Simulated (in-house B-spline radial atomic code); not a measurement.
## BLYP excitations of Po⁶⁺

Method: BLYP. Computed with an all-electron radial atomic-structure program (B-spline basis): linear response of the closed shell [Xe] 4f14 5d10 with the functional's adiabatic kernel; scalar-relativistic (spin-free one-electron X2C), finite nucleus, no spin-orbit coupling, no double excitations, S, P, D and F terms only; shells from n = 3 respond. Only terms of natural parity with L up to 3 were computed.

Spin-orbit coupling is strong here, so these LS terms don't match observed levels.

Command:
```bash
python run_td.py task.json out
```
Settings (radii: box in bohr, nucleus in fm):
```
Z                        84
electrons                78
configuration            [Xe] 4f14 5d10
hamiltonian              x2c
method                   b88,lyp
box_radius               14.35
rms_radius               5.5628
intervals                69
```

Cost of the run: 3.8 s on 1 thread of Intel(R) Xeon(R) Platinum 8375C CPU @ 2.90GHz (Ice Lake) (shared host).

The lowest states, in the order of their Tamm-Dancoff energies; the method's threshold (minus the highest occupied level) is 100.84 eV. Labels give the largest channel, * marks a mixed state, and oscillator strengths are full-response dipole values. Semilocal kernels can invert the small singlet-triplet splittings of Rydberg terms. Energies in eV:

```json
{"state": "5d → 6s 3D", "full response": "22.399", "Tamm-Dancoff": "22.423", "oscillator strength": "-"}
{"state": "5d → 6s 1D", "full response": "23.616", "Tamm-Dancoff": "23.655", "oscillator strength": "-"}
{"state": "5d → 6p 3P", "full response": "38.38", "Tamm-Dancoff": "38.41", "oscillator strength": "-"}
{"state": "5d → 6p 3F", "full response": "38.56", "Tamm-Dancoff": "38.58", "oscillator strength": "-"}
{"state": "5d → 6p 1F", "full response": "39.25", "Tamm-Dancoff": "39.25", "oscillator strength": "-"}
{"state": "5d → 6p 1P", "full response": "40.43", "Tamm-Dancoff": "40.52", "oscillator strength": "1.12"}
{"state": "5d → 5f 3P", "full response": "56.75", "Tamm-Dancoff": "56.79", "oscillator strength": "-"}
{"state": "5d → 6d 3S", "full response": "57.37", "Tamm-Dancoff": "57.39", "oscillator strength": "-"}
{"state": "5d → 5f 3F", "full response": "?", "Tamm-Dancoff": "?", "oscillator strength": "-"}
{"state": "5d → 6d 3D", "full response": "?", "Tamm-Dancoff": "?", "oscillator strength": "-"}
{"state": "5d → 6d 1D", "full response": "58.44", "Tamm-Dancoff": "58.46", "oscillator strength": "-"}
{"state": "5d → 5f 1F", "full response": "58.92", "Tamm-Dancoff": "58.95", "oscillator strength": "-"}
{"state": "5d → 7s 3D", "full response": "61.64", "Tamm-Dancoff": "61.64", "oscillator strength": "-"}
{"state": "5d → 7s 1D", "full response": "61.90", "Tamm-Dancoff": "61.91", "oscillator strength": "-"}
{"state": "5d → 6d 1S", "full response": "62.20", "Tamm-Dancoff": "62.61", "oscillator strength": "-"}
{"state": "5d → 5f 1P", "full response": "64.61", "Tamm-Dancoff": "65.30", "oscillator strength": "5.04"}
{"state": "5d → 7p 3P", "full response": "68.17", "Tamm-Dancoff": "68.17", "oscillator strength": "-"}
{"state": "5d → 7p 3F", "full response": "68.19", "Tamm-Dancoff": "68.19", "oscillator strength": "-"}
{"state": "5d → 7p 1F", "full response": "68.36", "Tamm-Dancoff": "68.36", "oscillator strength": "-"}
{"state": "5d → 7p 1P", "full response": "68.82", "Tamm-Dancoff": "68.90", "oscillator strength": "0.656"}
{"state": "5d → 6f 3P", "full response": "75.62", "Tamm-Dancoff": "75.63", "oscillator strength": "-"}
{"state": "5d → 6f 3F", "full response": "75.78", "Tamm-Dancoff": "75.79", "oscillator strength": "-"}
```

Where does 5d → 6d 3D lie?

At 57.89 eV in full response, 57.90 eV in Tamm-Dancoff.

Where does 5d → 5f 3F lie?

At 57.44 eV in full response, 57.46 eV in Tamm-Dancoff.

How large is the singlet-triplet splitting of 5d → 6s (D terms) in Tamm-Dancoff?

1.23 eV, from the unrounded values.

What polarisabilities and dispersion coefficient does the method give?

Dipole 2.308 bohr³, quadrupole 4.785 bohr⁵, C6 10.25 hartree·bohr⁶ for two such species.
